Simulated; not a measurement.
Tb(CH2SiH3)3 (C3H15Si3Tb). Total charge 0; septet. Geometry r2SCAN-D4/def2-SVP.

```xyz
22

Tb   -0.322   -0.157   -0.129
C     1.565   -1.547   -0.502
Si    0.562   -2.793   -1.404
H     2.376   -1.111   -1.110
H     1.981   -1.923    0.451
H    -0.883   -2.198   -1.321
H     0.775   -2.902   -2.878
H     0.369   -4.146   -0.801
C    -0.135    1.878   -1.268
Si    1.362    2.924   -0.908
H    -0.174    1.663   -2.357
H    -1.048    2.460   -1.019
H     1.446    3.233    0.559
H     2.619    2.187   -1.270
H     1.422    4.245   -1.624
C    -0.618    0.190    2.200
Si   -2.310   -0.519    2.162
H     0.097   -0.405    2.796
H    -0.586    1.243    2.531
H    -3.454    0.420    2.367
H    -2.478   -0.927    0.659
H    -2.566   -1.814    2.863
```

In the def2 sets Tb takes a core potential; there is no spin–orbit coupling. With an open 4f shell the SCF may have ended on a state above the lowest.

(1) Estimate the α-spin orbital energies around the gap (eV) with HF/def2-TZVP, PBE-D4/def2-SVP, r2SCAN-D4/def2-TZVP, PBE0-D4/def2-SVP, PBE0-D4/def2-TZVP.

Answers

(1) 
```json
{"orbital": "HOMO−13", "HF/def2-TZVP": "-14.97", "PBE-D4/def2-SVP": "-9.22", "r2SCAN-D4/def2-TZVP": "-9.90", "PBE0-D4/def2-SVP": "-11.37", "PBE0-D4/def2-TZVP": "-11.42"}
{"orbital": "HOMO−12", "HF/def2-TZVP": "-14.56", "PBE-D4/def2-SVP": "-9.22", "r2SCAN-D4/def2-TZVP": "-9.74", "PBE0-D4/def2-SVP": "-11.01", "PBE0-D4/def2-TZVP": "-11.06"}
{"orbital": "HOMO−11", "HF/def2-TZVP": "-14.30", "PBE-D4/def2-SVP": "-8.99", "r2SCAN-D4/def2-TZVP": "-9.42", "PBE0-D4/def2-SVP": "-10.80", "PBE0-D4/def2-TZVP": "-10.81"}
{"orbital": "HOMO−10", "HF/def2-TZVP": "-13.89", "PBE-D4/def2-SVP": "-8.37", "r2SCAN-D4/def2-TZVP": "-8.83", "PBE0-D4/def2-SVP": "-10.45", "PBE0-D4/def2-TZVP": "-10.45"}
{"orbital": "HOMO−9", "HF/def2-TZVP": "-13.13", "PBE-D4/def2-SVP": "-8.32", "r2SCAN-D4/def2-TZVP": "-8.76", "PBE0-D4/def2-SVP": "-9.74", "PBE0-D4/def2-TZVP": "-9.78"}
{"orbital": "HOMO−8", "HF/def2-TZVP": "-13.07", "PBE-D4/def2-SVP": "-8.29", "r2SCAN-D4/def2-TZVP": "-8.71", "PBE0-D4/def2-SVP": "-9.68", "PBE0-D4/def2-TZVP": "-9.72"}
{"orbital": "HOMO−7", "HF/def2-TZVP": "-12.88", "PBE-D4/def2-SVP": "-8.08", "r2SCAN-D4/def2-TZVP": "-8.59", "PBE0-D4/def2-SVP": "-9.64", "PBE0-D4/def2-TZVP": "-9.65"}
{"orbital": "HOMO−6", "HF/def2-TZVP": "-12.70", "PBE-D4/def2-SVP": "-8.05", "r2SCAN-D4/def2-TZVP": "-8.48", "PBE0-D4/def2-SVP": "-9.45", "PBE0-D4/def2-TZVP": "-9.48"}
{"orbital": "HOMO−5", "HF/def2-TZVP": "-12.43", "PBE-D4/def2-SVP": "-7.98", "r2SCAN-D4/def2-TZVP": "-8.34", "PBE0-D4/def2-SVP": "-9.32", "PBE0-D4/def2-TZVP": "-9.33"}
{"orbital": "HOMO−4", "HF/def2-TZVP": "-12.16", "PBE-D4/def2-SVP": "-7.53", "r2SCAN-D4/def2-TZVP": "-7.93", "PBE0-D4/def2-SVP": "-8.84", "PBE0-D4/def2-TZVP": "-8.90"}
{"orbital": "HOMO−3", "HF/def2-TZVP": "-11.74", "PBE-D4/def2-SVP": "-7.40", "r2SCAN-D4/def2-TZVP": "-7.76", "PBE0-D4/def2-SVP": "-8.68", "PBE0-D4/def2-TZVP": "-8.72"}
{"orbital": "HOMO−2", "HF/def2-TZVP": "-9.50", "PBE-D4/def2-SVP": "-5.77", "r2SCAN-D4/def2-TZVP": "-6.05", "PBE0-D4/def2-SVP": "-6.90", "PBE0-D4/def2-TZVP": "-6.97"}
{"orbital": "HOMO−1", "HF/def2-TZVP": "-9.43", "PBE-D4/def2-SVP": "-5.57", "r2SCAN-D4/def2-TZVP": "-5.92", "PBE0-D4/def2-SVP": "-6.76", "PBE0-D4/def2-TZVP": "-6.81"}
{"orbital": "HOMO", "HF/def2-TZVP": "-9.36", "PBE-D4/def2-SVP": "-5.48", "r2SCAN-D4/def2-TZVP": "-5.84", "PBE0-D4/def2-SVP": "-6.68", "PBE0-D4/def2-TZVP": "-6.73"}
{"orbital": "LUMO", "HF/def2-TZVP": "1.05", "PBE-D4/def2-SVP": "-2.20", "r2SCAN-D4/def2-TZVP": "-2.13", "PBE0-D4/def2-SVP": "-1.51", "PBE0-D4/def2-TZVP": "-1.62"}
{"orbital": "LUMO+1", "HF/def2-TZVP": "1.80", "PBE-D4/def2-SVP": "-1.33", "r2SCAN-D4/def2-TZVP": "-1.43", "PBE0-D4/def2-SVP": "-0.70", "PBE0-D4/def2-TZVP": "-0.88"}
{"orbital": "LUMO+2", "HF/def2-TZVP": "2.08", "PBE-D4/def2-SVP": "-0.94", "r2SCAN-D4/def2-TZVP": "-0.97", "PBE0-D4/def2-SVP": "-0.25", "PBE0-D4/def2-TZVP": "-0.36"}
{"orbital": "LUMO+3", "HF/def2-TZVP": "2.13", "PBE-D4/def2-SVP": "-0.83", "r2SCAN-D4/def2-TZVP": "-0.90", "PBE0-D4/def2-SVP": "-0.16", "PBE0-D4/def2-TZVP": "-0.32"}
{"orbital": "LUMO+4", "HF/def2-TZVP": "2.41", "PBE-D4/def2-SVP": "-0.66", "r2SCAN-D4/def2-TZVP": "-0.62", "PBE0-D4/def2-SVP": "0.03", "PBE0-D4/def2-TZVP": "-0.21"}
{"orbital": "LUMO+5", "HF/def2-TZVP": "2.83", "PBE-D4/def2-SVP": "-0.54", "r2SCAN-D4/def2-TZVP": "-0.50", "PBE0-D4/def2-SVP": "0.21", "PBE0-D4/def2-TZVP": "0.02"}
{"orbital": "β HOMO", "HF/def2-TZVP": "-9.31", "PBE-D4/def2-SVP": "-4.85", "r2SCAN-D4/def2-TZVP": "-4.70", "PBE0-D4/def2-SVP": "-6.57", "PBE0-D4/def2-TZVP": "-6.62"}
{"orbital": "β LUMO", "HF/def2-TZVP": "1.11", "PBE-D4/def2-SVP": "-4.01", "r2SCAN-D4/def2-TZVP": "-2.91", "PBE0-D4/def2-SVP": "-1.30", "PBE0-D4/def2-TZVP": "-1.43"}
```

Timing: 5 timed runs behind this (inputs of 22 atoms) took 53 s to 5.6 min of wall time each (median 3.5 min), on 4 threads of Arm Neoverse V1. For example: PBE-D4/def2-SVP single point, 53 s; PBE0-D4/def2-SVP single point, 95 s; r2SCAN-D4/def2-TZVP single point, 3.5 min; PBE0-D4/def2-TZVP single point, 5.6 min. Launch command: `dft run in.yaml --threads 4 --pin off --events-out ev --progress --plain --max-ram 6963MiB`. The times give a sense of scale, and aren't a controlled comparison. The hosts were shared with other jobs. The program was a development build.
